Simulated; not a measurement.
Values are calculated unless marked as measured or tabulated.
The thorium ion Th65+, configuration [Ar] 3d7. Level of theory: non-relativistic Kohn-Sham, LDA (Slater exchange, Perdew-Wang correlation), spin-unpolarised, spherical densities, point nucleus; relativity is left out, which matters for an element this heavy (a radial shooting solver on a logarithmic mesh with Libxc functionals).

Radial electron density D(r) = 4 pi r^2 rho(r):

r (bohr),D(r) (e/bohr)
0.0007715,3.404
0.0009576,5.070
0.001198,7.600
0.001487,11.11
0.001845,16.05
0.00229,22.82
0.002865,32.22
0.003556,43.85
0.004413,57.94
0.005521,74.45
0.006853,90.63
0.008505,104.6
0.01064,113.9
0.01321,115.8
0.01639,111.7
0.02034,106.6
0.02545,108.7
0.03158,122.8
0.0392,143.7
0.04904,156.1
0.06086,146.2
0.07554,122.0
0.0945,107.9
0.1173,113.9
0.1456,113.6
0.1807,83.55
0.226,38.12
0.2805,10.28
0.3482,1.436
0.4356,0.07983
0.5406,0.001805

D(r) has 3 maxima, at r = 0.0126, 0.0498, 0.132 bohr, and minima at 0.0219, 0.0960 bohr, inside which lie 1.94, 11.61 electrons.

Timing: the run behind this took 0.05 s of wall time on one thread (processor not recorded).
